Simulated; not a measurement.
`F[SiH2][SiH](F)F` + H₂S → `F[SiH2][SiH](F)S` + H–F at 700 K and 1 bar (ligand exchange at the Si–F bond).

Computed with an electronic-structure code on PBE0-D4/def2-TZVP structures; ΔE is electronic, products minus reactants. CBS: MP2 limit from def2 TZ/QZ plus the TZ coupled-cluster correction, frozen cores. This one scheme is used for every species. One conformer a species, not always the lowest.

| species | CCSD(T)/CBS energy (Eh) | H − E (kJ/mol) | S (J/(mol·K)) |
| --- | --- | --- | --- |
| `F[SiH2][SiH](F)F` | -879.52477 | 164.4 | 462.0 |
| H₂S | -398.97279 | 64.8 | 236.9 |
| `F[SiH2][SiH](F)S` | -1178.07420 | 192.0 | 494.4 |
| H–F | -100.39570 | 45.2 | 198.5 |

H − E and S are ideal-gas, rigid-rotor, harmonic terms from PBE0-D4/def2-TZVP, for one conformer and one mirror image of each species. 1 Eh = 2625.50 kJ/mol, R = 8.31446 J/(mol·K).

Problem. By hand: ΔE, ΔH, ΔS and ΔG.

Solution. ΔE = (-1178.07420) + (-100.39570) − (-879.52477) − (-398.97279) = 0.02766 Eh = 72.6 kJ/mol. Δ(H − E) = 192.0 + 45.2 − 164.4 − 64.8 = 8.0, so ΔH = 80.6 kJ/mol. ΔS = 494.4 + 198.5 − 462.0 − 236.9 = -6.0 J/(mol·K). ΔG = 80.6 − 700 × (-6.0)/1000 = 84.8 kJ/mol.

Problem. By hand: the equilibrium constant, and the temperature at which ΔG would vanish if ΔH and ΔS stayed fixed.

Solution. log₁₀ K = −ΔG/(RT ln 10) = -6.3. ΔH and −TΔS have one sign here, so there is no such temperature.

The number of gas molecules stays the same, so ΔS is small and ΔH decides. A doubt of 5 kJ/mol in ΔE shifts log₁₀ K by 0.4 here. Other conformers and mirror images would add mixing entropy, several J/(mol·K) or more a flexible species. Modes under 60 cm⁻¹, often nearly free rotors, make the harmonic entropy too high. These are equilibria of isolated gas molecules and say nothing of rates. Largest T1 diagnostic: 0.012 (customary marks: 0.02 for closed shells, 0.045 for open ones).

ΔS is within the doubt of such terms, so its sign, and with it that verdict, could turn.

Wall-clock times of runs on species here (2 to 9 atoms): PBE0-D4/def2-TZVP relaxation (4 runs), 0.6 to 38 s each; PBE0-D4/def2-TZVP vibrational analysis (4 runs), 1.2 s to 2.1 min each. They ran on 2 to 4 threads of AMD EPYC 7B13 or Arm Neoverse V1 (where recorded). Some hosts were shared, and the program was a development build.
